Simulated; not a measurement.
Values are calculated unless marked as measured or tabulated.
Species: Cm3+. Configuration: [Rn] 5f6 7p1 (not the ground configuration). Code: a radial shooting solver on a logarithmic mesh with Libxc functionals. Model: Dirac Kohn-Sham, PBE, spin-unpolarised, spherical densities, finite nucleus; open shells fill j = l - 1/2 first; Fermi nuclear charge, rms radius 5.8153 fm.

Spin-orbit splittings of the eigenvalues, e(l+1/2) - e(l-1/2), with zeta = 2 splitting/(2l+1) and mean radii in bohr:

shell,occ.,splitting (eV),zeta (eV),<r> j=l-1/2,<r> j=l+1/2
2p,6,4739,3159,0.04254,0.05333
3p,6,1104,736.0,0.1292,0.1486
3d,10,218.5,87.39,0.1278,0.1334
4p,6,294.0,196.0,0.2961,0.3337
4d,10,53.29,21.32,0.3287,0.3397
4f,14,14.39,4.111,0.3250,0.3303
5p,6,73.27,48.85,0.6350,0.7142
5d,10,10.99,4.395,0.7879,0.8151
5f,6,1.509,0.4313,1.146,1.173
6p,6,12.89,8.596,1.462,1.676
7p,1,2.305,1.537,3.432,3.817

The run behind this needed 0.22 s of wall time on one thread (processor not recorded).
